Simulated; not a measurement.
PBE against B3LYP (VWN5) for C3H9Ge (SMILES C[C](C)[GeH3]), multiplicity 2. Each level is taken at its own relaxed geometries (where no basis is named, def2-TZVP; DFT functionals carry a dispersion term only where D3 is named).

The structure compared is the lowest at B3LYP (VWN5) among those that both levels reach and that pass the checks made (modes over 15 cm⁻¹, clear bonding, no singlet with degenerate open orbitals and, where defined, T1 under 0.022 for singlets or 0.03 for open shells and <S²> within 0.1 of the pure value). Its geometry at B3LYP (VWN5):

```xyz
13

C     -0.4374     1.5074    -0.0425
C     -0.1343     0.0443    -0.0648
C     -1.2882    -0.8910     0.0997
Ge     1.6930    -0.6061    -0.0857
H     -1.2354     1.7567    -0.7545
H     -0.8056     1.8241     0.9453
H      0.4278     2.1284    -0.2801
H     -1.7351    -0.8017     1.1016
H     -2.0924    -0.6554    -0.6099
H     -1.0152    -1.9381    -0.0410
H      2.2823    -0.7459     1.3409
H      1.7482    -1.9992    -0.7458
H      2.5923     0.3770    -0.8630
```
Charge 0, spin multiplicity 2.

```tsv
quantity	PBE	B3LYP (VWN5)	PBE − B3LYP (VWN5)
mean C–C bond (Å)	1.493	1.494	-0.001
mean C–Ge bond (Å)	1.939	1.940	0.000
mean C–H bond (Å)	1.105	1.097	+0.008
mean Ge–H bond (Å)	1.554	1.545	+0.009
highest mode (cm⁻¹)	3030	3084	-53
harmonic zero-point energy (kcal/mol)	62.13	63.84	-1.72
```

The ab initio and DFT runs are unrestricted. Only some starts were tried; other isomers or loose complexes may lie lower. Modes are matched by rank, not by symmetry. 

B3LYP (VWN5) is itself an approximate functional, so these are differences between two approximations. Differences are taken before rounding.
Like structures have the same bonds, angles within 12° and torsions within 30°; open shells and d-metal species must also agree within 0.045 Å and 12 % in the top mode, and such a diatomic may not be both longer by over 0.015 Å and stiffer by over 3 % at one level, to screen out the grossest mismatches of electronic state.
Bonds are judged by distance (1.2 times the sum of covalent radii, 1.32 for bridging hydrogen, 1.5 where pieces are held stiffly; atoms across a flat four-ring of two O, N, S or halogen bridges, and doubly bridged s-block atoms, are not joined).
